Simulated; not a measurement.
A set of 12 reactions (substitution), with CCSD(T)/CBS values in kJ/mol:

| reaction | ΔE |
| --- | --- |
| `CO[CH2][AlH][F]` + `CC(=O)O` → `COCOC(C)=O` + `[F][AlH2]` | 28.0 |
| `C[Se]CN` + `CBS` → `CBSCN` + `C[SeH]` | 6.0 |
| `C=CCCF` + `C=CCO` → `C=CCOC=C` + `CCF` | 14.5 |
| `O=CC=O` + `C=CS` → `C=CSC=O` + `C=O` | -22.2 |
| `CCCCCCCC` + CH₃SH → `CCCCSC` + `CCCC` | -2.9 |
| `C=CCCS` + `C=CS` → `C=CCSC=C` + CH₃SH | -1.7 |
| `N[SiH2]CF` + `[SiH3]S` → `FCS[SiH3]` + `N[SiH3]` | 29.4 |
| `FC[SiH]([SiH3])S` + NH₃ → `NC[SiH]([SiH3])S` + H–F | -29.6 |
| `C=C(F)/C=C/F` + H₂Se → `C=C(F)[SeH]` + `C=CF` | 38.9 |
| `[CH3][SbH][SiH3]` + `[SiH3]OBS` → `CSBO[SiH3]` + `[SiH3][SbH2]` | 26.6 |
| `C/C=[CH]/[AlH2]` + `[AlH2][SH]` → `C/C=C\[S][AlH2]` + `[AlH3]` | 62.2 |
| `CC(C)OB(O)Cl` + `[OH][InH2]` → `CC(C)[O][InH2]` + `OB(O)Cl` | 4.9 |

Computed with an electronic-structure code on PBE0-D4/def2-TZVP structures; ΔE is electronic, products minus reactants. CCSD(T)/CBS adds triple-zeta CCSD(T) − MP2 to the extrapolated MP2 energy (def2 sets, frozen cores). This one scheme is used for every species. Double bonds are as drawn, so ΔE can hold a change between cis and trans. Functionals use def2-TZVPP. B3LYP here is the variant with VWN-RPA as its local correlation; programs differ in this. Elements past krypton have def2 core potentials. For In, Sb, Se outer-core shells are correlated without core-valence functions, which leaves a few kJ/mol of doubt a bond. Scalar relativity is left out up to krypton. One conformer a species, not always the lowest.

(1) Give the mean, mean absolute and largest difference (level minus CCSD(T)/CBS, kJ/mol) for: PBE-D4, r2SCAN-D4, PBE0-D4, B3LYP-D4, ωB97M-V, B2PLYP, r2SCAN, PBE0, B3LYP, HF/def2-TZVPP, MP2/def2-TZVPP, HF/def2-QZVPP, HF/CBS(def2), CCSD/CBS(def2). (Best estimate.)

The largest T1 diagnostic in the set is 0.017, for `[OH][InH2]` (customary mark 0.02).

CCSD(T)/CBS is a level of theory with its own doubt, and the functionals carry their triple-zeta basis error, so these figures describe this set and don't rank the functionals.

Answers

(1) Computed: 
```
         level  mean  mean absolute  largest
        PBE-D4  -3.7            6.5    -16.4
     r2SCAN-D4  -2.3            5.7    -14.0
       PBE0-D4  -2.2            4.4     -8.1
      B3LYP-D4  -0.9            4.2     11.5
       ωB97M-V   0.0            2.6      8.4
        B2PLYP   0.1            3.7     11.0
        r2SCAN  -2.0            5.8    -13.3
          PBE0  -1.1            4.3     -8.2
         B3LYP   1.2            6.1     19.2
 HF/def2-TZVPP   4.3            9.1     28.8
MP2/def2-TZVPP  -1.6            2.3     -6.8
 HF/def2-QZVPP   4.3            9.2     28.9
  HF/CBS(def2)   4.3            9.2     28.9
CCSD/CBS(def2)   1.8            1.8      6.1
```

Wall-clock times of runs on species here (2 to 26 atoms): PBE-D4/def2-TZVPP single point (46 runs), 0.2 to 8.5 s each on 2 to 6 threads, plus one NVIDIA H100 GPU for 7 of the runs; r2SCAN-D4/def2-TZVPP single point (46 runs), 0.5 to 17 s each on 2 to 6 threads, plus one NVIDIA H100 GPU for 7 of the runs; MP2/def2-QZVPP single point (33 runs), 3.5 to 43 s each on 2 to 6 threads, plus one NVIDIA H100 GPU for 8 of the runs; PBE0-D4/def2-TZVP vibrational analysis (35 runs), 1.2 s to 4 min each on 2 to 4 threads, plus one NVIDIA H100 GPU for one of the runs. They ran on various AMD EPYC, Arm Neoverse and Intel Xeon processors (where recorded). Some hosts and some GPUs were shared, so the times are rough. The program was a development build.
